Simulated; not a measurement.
Born–Oppenheimer molecular dynamics of GaH$_{3}$Se (5 atoms, charge 0, multiplicity 1). It starts at the highest image of a converged band. Of that band: Neighbouring images differ by up to 2.1 eV, so the band resolves the path poorly. A vibrational analysis at the climbing image gives one clearly imaginary mode, 761i cm⁻¹: a first-order saddle point.

Level of theory: UKS revPBE/def2-mTZVP.

| Quantity | Value |
| --- | --- |
| ensemble | NVE (velocity Verlet) |
| time step | 0.5 fs |
| steps asked | 200 |
| starting velocities drawn for | 300 K |
| seed | 6403 |

Frames 5 fs apart, positions in Å, forces in eV/Å.

Velocities at 20.0 fs (Å/ps):

```
Ga 0.31 0.84 0.15
Se 0.03 -0.46 0.03
H 0.84 -4.43 -18.16
H -29.17 -33.24 -21.14
H 4.42 15.89 26.61
```

```xyz
5
Properties=species:S:1:pos:R:3:forces:R:3 time_fs=20.0 energy_less_start_eV=-0.082 T=513
Ga -0.838 -1.072 0.008 0.59 1.25 -0.48
Se 0.169 1.541 -0.289 -0.57 -0.43 0.04
H 0.146 -1.485 1.144 -0.03 -0.24 0.29
H -0.802 -0.254 -1.361 -0.44 -0.54 -0.15
H 1.374 1.315 0.521 0.45 -0.03 0.30
5
Properties=species:S:1:pos:R:3:forces:R:3 time_fs=25.0 energy_less_start_eV=-0.383 T=1290
Ga -0.836 -1.065 0.007 1.09 2.19 -0.89
Se 0.169 1.537 -0.288 0.37 -1.10 0.90
H 0.152 -1.547 1.098 -0.16 -0.42 0.29
H -1.009 -0.498 -1.473 -0.58 -0.80 0.17
H 1.391 1.402 0.652 -0.73 0.13 -0.48
5
Properties=species:S:1:pos:R:3:forces:R:3 time_fs=30.0 energy_less_start_eV=-1.004 T=2889
Ga -0.829 -1.050 0.004 1.60 2.31 -1.01
Se 0.170 1.531 -0.285 -0.78 -1.39 0.07
H 0.112 -1.702 1.112 -0.61 -0.23 -0.15
H -1.345 -0.924 -1.535 -0.26 -0.59 0.86
H 1.276 1.512 0.703 0.05 -0.10 0.24
5
Properties=species:S:1:pos:R:3:forces:R:3 time_fs=35.0 energy_less_start_eV=-1.372 T=3835
Ga -0.818 -1.029 -0.003 0.67 1.20 -1.30
Se 0.168 1.520 -0.282 -1.09 -1.48 -0.32
H -0.057 -1.908 1.101 -0.35 0.13 -0.10
H -1.731 -1.474 -1.396 0.61 0.42 1.32
H 1.161 1.601 0.804 0.17 -0.27 0.41
5
Properties=species:S:1:pos:R:3:forces:R:3 time_fs=40.0 energy_less_start_eV=-1.166 T=3307
Ga -0.804 -1.003 -0.014 -0.28 -0.04 -0.56
Se 0.163 1.505 -0.279 -0.30 -1.41 0.62
H -0.304 -2.083 1.070 0.26 0.50 0.14
H -1.984 -1.925 -0.969 0.94 1.37 0.47
H 1.068 1.624 0.973 -0.61 -0.41 -0.67
5
Properties=species:S:1:pos:R:3:forces:R:3 time_fs=45.0 energy_less_start_eV=-0.734 T=2193
Ga -0.791 -0.977 -0.027 -0.44 -0.38 0.68
Se 0.157 1.485 -0.275 -0.92 -1.54 -0.36
H -0.485 -2.139 1.073 1.04 0.79 0.38
H -2.034 -2.067 -0.442 0.22 1.43 -0.95
H 0.862 1.554 1.026 0.09 -0.29 0.25
5
Properties=species:S:1:pos:R:3:forces:R:3 time_fs=50.0 energy_less_start_eV=-0.751 T=2239
Ga -0.779 -0.951 -0.038 0.29 0.44 1.45
Se 0.149 1.461 -0.272 -0.79 -1.52 -0.27
H -0.429 -2.015 1.157 1.25 0.69 0.15
H -2.041 -1.888 -0.124 -0.89 0.55 -1.49
H 0.660 1.413 1.119 0.14 -0.15 0.16
5
Properties=species:S:1:pos:R:3:forces:R:3 time_fs=55.0 energy_less_start_eV=-1.362 T=3809
Ga -0.766 -0.925 -0.044 0.30 0.55 1.79
Se 0.138 1.432 -0.269 -0.37 -1.30 0.80
H -0.102 -1.728 1.260 0.21 0.39 -0.74
H -2.219 -1.564 -0.138 -0.08 0.23 -0.88
H 0.490 1.241 1.229 -0.05 0.13 -0.97
5
Properties=species:S:1:pos:R:3:forces:R:3 time_fs=60.0 energy_less_start_eV=-1.344 T=3764
Ga -0.752 -0.896 -0.044 -0.49 0.84 1.17
Se 0.126 1.399 -0.265 -0.51 -0.44 -0.63
H 0.277 -1.357 1.204 -0.78 -0.40 -0.85
H -2.403 -1.187 -0.359 1.41 -0.11 -0.09
H 0.320 1.092 1.162 0.36 0.11 0.40
5
Properties=species:S:1:pos:R:3:forces:R:3 time_fs=65.0 energy_less_start_eV=-0.984 T=2836
Ga -0.740 -0.865 -0.040 -0.47 1.13 0.05
Se 0.112 1.365 -0.262 -0.25 0.57 -0.56
H 0.492 -1.084 0.962 -0.67 -1.29 -0.09
H -2.290 -0.843 -0.610 0.95 -0.76 0.24
H 0.228 0.973 1.158 0.44 0.35 0.35
5
Properties=species:S:1:pos:R:3:forces:R:3 time_fs=70.0 energy_less_start_eV=-0.733 T=2191
Ga -0.730 -0.830 -0.036 0.35 0.38 -0.25
Se 0.098 1.333 -0.261 0.24 1.36 0.74
H 0.566 -1.107 0.697 0.11 -1.50 0.64
H -1.989 -0.670 -0.827 -1.09 -0.93 -0.47
H 0.240 0.941 1.223 0.39 0.68 -0.66
5
Properties=species:S:1:pos:R:3:forces:R:3 time_fs=75.0 energy_less_start_eV=-1.096 T=3124
Ga -0.718 -0.794 -0.032 0.28 -0.86 -0.96
Se 0.084 1.305 -0.258 0.26 2.01 0.09
H 0.619 -1.464 0.558 -0.93 -0.54 0.25
H -1.871 -0.720 -1.117 -0.24 -0.93 0.30
H 0.353 1.056 1.175 0.62 0.32 0.32
```

Of the whole run (100 fs, mean temperature of the second half 3041 K): The conserved energy stayed within 0.19 meV per atom of its start (net change -0.032 meV per atom), so the integration is sound. The system heated up, since it started high on the potential surface and ran downhill. A run of 0.1 ps of so small a system gives no equilibrium averages. The orbitals stay closed-shell, which can raise the energy where a bond breaks towards radicals; this wasn't checked here.

Run time: 4.5 min on 2 threads of Arm Neoverse V2, on a shared host, peak memory 0.16 GiB.
